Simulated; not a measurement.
Ionisation ladder of hafnium, from Hf XXIII to Hf XLIV. Each ion is in the ground configuration listed by NIST, and IE = E(next ion) - E(this ion). All-electron calculation, Dirac Kohn-Sham, relativistic LDA (MacDonald-Vosko exchange, VWN5 correlation), spin-unpolarised, spherical densities, finite nucleus; open shells fill j = l - 1/2 first; Fermi nuclear charge, rms radius 5.347 fm. Program: a radial shooting solver on a logarithmic mesh with Libxc functionals.

species         configuration  IE, Delta-SCF (eV)  -e(HOMO) (eV)   HOMO  IE, NIST (eV)       kind  error (eV)
Hf XXIII        [Kr] 4d10 4f4              628.22         605.75  4f5/2            650     theory       -21.8
Hf XXIV         [Kr] 4d10 4f3              673.95         650.89  4f5/2            690     theory       -16.1
Hf XXV          [Kr] 4d10 4f2              720.83         697.20  4f5/2            730     theory        -9.2
Hf XXVI         [Kr] 4d10 4f1              768.84         744.65  4f5/2            772     theory        -3.2
Hf XXVII            [Kr] 4d10              1001.8         978.23  4d5/2           1002     theory        -0.2
Hf XXVIII            [Kr] 4d9              1049.4         1025.5  4d5/2           1047     theory        +2.4
Hf XXIX              [Kr] 4d8              1097.5         1073.4  4d5/2           1094     theory        +3.5
Hf XXX               [Kr] 4d7              1146.3         1121.8  4d5/2           1146     theory        +0.3
Hf XXXI              [Kr] 4d6              1195.8         1171.0  4d5/2           1195     theory        +0.8
Hf XXXII             [Kr] 4d5              1245.8         1220.7  4d5/2           1245     theory        +0.8
Hf XXXIII            [Kr] 4d4              1312.8         1287.1  4d3/2           1311     theory        +1.8
Hf XXXIV             [Kr] 4d3              1364.6         1338.6  4d3/2           1362     theory        +2.6
Hf XXXV              [Kr] 4d2              1417.1         1390.7  4d3/2           1417     theory        +0.1
Hf XXXVI             [Kr] 4d1              1470.0         1443.5  4d3/2           1467     theory        +3.0
Hf XXXVII                [Kr]              1670.1         1644.0  4p3/2           1669     theory        +1.1
Hf XXXVIII  [Ar] 3d10 4s2 4p5              1722.7         1696.4  4p3/2           1719     theory        +3.7
Hf XXXIX    [Ar] 3d10 4s2 4p4              1775.5         1749.1  4p3/2           1776     theory        -0.5
Hf XL       [Ar] 3d10 4s2 4p3              1828.6         1802.1  4p3/2           1827     theory        +1.6
Hf XLI      [Ar] 3d10 4s2 4p2              1968.9         1940.9  4p1/2           1963     theory        +5.9
Hf XLII     [Ar] 3d10 4s2 4p1              2024.8         1996.8  4p1/2           2022     theory        +2.8
Hf XLIII        [Ar] 3d10 4s2              2169.3         2141.9  4s1/2           2159     theory       +10.3
Hf XLIV         [Ar] 3d10 4s1              2223.3         2196.7  4s1/2           2219  semi-emp.        +4.4

Reference values: NIST Atomic Spectra Database (exp. = measured, semi-emp. = semi-empirical, theory = theoretical value adopted there). The ionisation energy per charge of the ion left behind rises most, in proportion, at Hf XXVII ([Kr] 4d10), from 29.571 to 37.104 eV. Spin polarisation and multiplet splitting are left out, so open shells lie too high by an amount that depends on their filling.

Beside tabulated values, note that spin-unpolarised runs miss the spin-polarisation part of the exchange energy of open shells.

Timing: 23 timed runs behind this took 0.07 to 0.11 s of wall time each (median 0.09 s), on one thread (processor not recorded).
